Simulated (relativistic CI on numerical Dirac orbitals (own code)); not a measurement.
**Crystal-field levels of Hs6+, 6d2**

Calculated by Dirac-Coulomb-Breit CI, KLI orbitals optimised for each configuration, model QED, one configuration in a parametric crystal field, unscaled Slater integrals (own radial code). With so little scaling, terms lie 10 to 35 % too far apart, which can change the order of excited levels.

Field parameters in Wybourne normalisation: D3d B²₀ = −7Dσ, B⁴₀ = −14Dq − 21Dτ, B⁴₃ = −14√(10/7) Dq; D4h B²₀ = −7Ds, B⁴₀ = 21(Dq − Dt), B⁴₄ = 21√(5/14) Dq; Oh B⁴₀ = 21Dq, B⁴₄ = √(5/14) B⁴₀; Td as Oh with Dq negative (B⁴₀ = 21Dq, B⁴₄ = √(5/14) B⁴₀). The field is a parameter set, without covalency.

S and J are read from ⟨S²⟩ = S(S + 1) and ⟨J²⟩ = J(J + 1) of each level; they are not fictitious spins.

D3d, 10Dq = 23700, Dσ = -860, Dτ = -180 cm⁻¹, the lowest 10 levels:

| E (cm⁻¹) | Degeneracy | Irrep | S | J |
| --- | --- | --- | --- | --- |
| 0.0 | 2 | E | 0.93 | 2.24 |
| 812 | 1 | A1 | 0.90 | 2.32 |
| 1869 | 2 | E | 0.88 | 2.30 |
| 16015 | 2 | E | 0.99 | 3.11 |
| 16432 | 1 | A1 | 0.85 | 2.62 |
| 17572 | 1 | A2 | 0.99 | 3.16 |
| 21749 | 2 | E | 0.59 | 3.24 |
| 23695 | 1 | A1 | 0.66 | 3.15 |
| 26070 | 2 | E | 0.42 | 2.86 |
| 31570 | 1 | A2 | 1.00 | 3.00 |

D4h, 10Dq = 33850, Ds = -1110, Dt = -370 cm⁻¹, the lowest 10 levels:

```csv
E (cm⁻¹),Degeneracy,Irrep,S,J
0.0,1,B1,0.93,2.36
466,1,A1,0.91,2.37
1022,1,B2,0.91,2.44
1616,2,E,0.90,2.44
14741,1,A2,0.99,3.15
14892,1,A1,0.86,2.91
15491,2,E,0.99,3.18
22522,2,E,0.40,3.25
23802,1,A1,0.32,2.98
23974,1,B2,0.38,3.25
```

Oh, 10Dq = 23500 cm⁻¹, the lowest 10 levels:

```json
{"E (cm⁻¹)": "0.0", "Degeneracy": "2", "Irrep": "E", "S": "0.92", "J": "2.24"}
{"E (cm⁻¹)": "1414", "Degeneracy": "3", "Irrep": "T2", "S": "0.89", "J": "2.32"}
{"E (cm⁻¹)": "16037", "Degeneracy": "1", "Irrep": "A1", "S": "0.85", "J": "2.63"}
{"E (cm⁻¹)": "16265", "Degeneracy": "3", "Irrep": "T1", "S": "0.99", "J": "3.14"}
{"E (cm⁻¹)": "22482", "Degeneracy": "3", "Irrep": "T2", "S": "0.60", "J": "3.21"}
{"E (cm⁻¹)": "25654", "Degeneracy": "2", "Irrep": "E", "S": "0.37", "J": "2.87"}
{"E (cm⁻¹)": "31940", "Degeneracy": "1", "Irrep": "A2", "S": "1.00", "J": "3.00"}
{"E (cm⁻¹)": "35850", "Degeneracy": "3", "Irrep": "T2", "S": "0.82", "J": "2.69"}
{"E (cm⁻¹)": "37195", "Degeneracy": "1", "Irrep": "A1", "S": "0.93", "J": "2.99"}
{"E (cm⁻¹)": "37304", "Degeneracy": "3", "Irrep": "T1", "S": "0.93", "J": "3.32"}
```

Td, 10Dq = -9000 cm⁻¹, the lowest 16 levels:

| E (cm⁻¹) | Degeneracy | Irrep | S | J |
| --- | --- | --- | --- | --- |
| 0.0 | 3 | T2 | 0.92 | 2.12 |
| 2826 | 2 | E | 0.83 | 2.07 |
| 19121 | 1 | A2 | 1.00 | 3.00 |
| 19176 | 1 | A1 | 0.84 | 1.16 |
| 20020 | 3 | T2 | 0.98 | 3.09 |
| 20855 | 3 | T1 | 1.00 | 3.02 |
| 28832 | 2 | E | 0.56 | 2.67 |
| 29921 | 3 | T2 | 0.65 | 2.24 |
| 30324 | 3 | T2 | 0.88 | 3.74 |
| 30611 | 3 | T1 | 0.82 | 3.09 |
| 32059 | 2 | E | 0.83 | 3.60 |
| 33249 | 1 | A1 | 0.53 | 3.67 |
| 35311 | 3 | T1 | 0.79 | 2.65 |
| 47885 | 2 | E | 0.81 | 3.24 |
| 48366 | 1 | A1 | 0.77 | 3.91 |
| 49327 | 3 | T1 | 0.66 | 3.95 |

D3d, 10Dq = 32750, Dσ = 1090, Dτ = 430 cm⁻¹, the lowest 16 levels:

| E (cm⁻¹) | Degeneracy | Irrep | S | J |
| --- | --- | --- | --- | --- |
| 0.0 | 2 | E | 0.94 | 2.37 |
| 1487 | 2 | E | 0.90 | 2.44 |
| 1912 | 1 | A1 | 0.84 | 2.44 |
| 13911 | 1 | A2 | 0.99 | 3.15 |
| 15941 | 1 | A1 | 0.84 | 2.86 |
| 16951 | 2 | E | 0.96 | 3.16 |
| 20205 | 1 | A1 | 0.50 | 3.31 |
| 23179 | 2 | E | 0.42 | 3.13 |
| 27275 | 2 | E | 0.34 | 3.05 |
| 40853 | 1 | A2 | 1.00 | 3.00 |
| 42614 | 1 | A1 | 0.79 | 2.96 |
| 43258 | 1 | A1 | 0.84 | 3.03 |
| 43363 | 2 | E | 0.93 | 2.71 |
| 44567 | 2 | E | 0.94 | 3.28 |
| 48245 | 1 | A2 | 0.94 | 3.36 |
| 48298 | 2 | E | 0.90 | 3.36 |

The free-ion ground term has S = 1. Every field shown keeps that spin.

Levels of this model without a field, named by their leading LS term: 3F_2 0, 3F_3 18113, 3P_0 18176, 3P_2 27883, 3F_4 28519, 3P_1 30639, 1G_4 45799, 3P_2 50255 cm⁻¹.
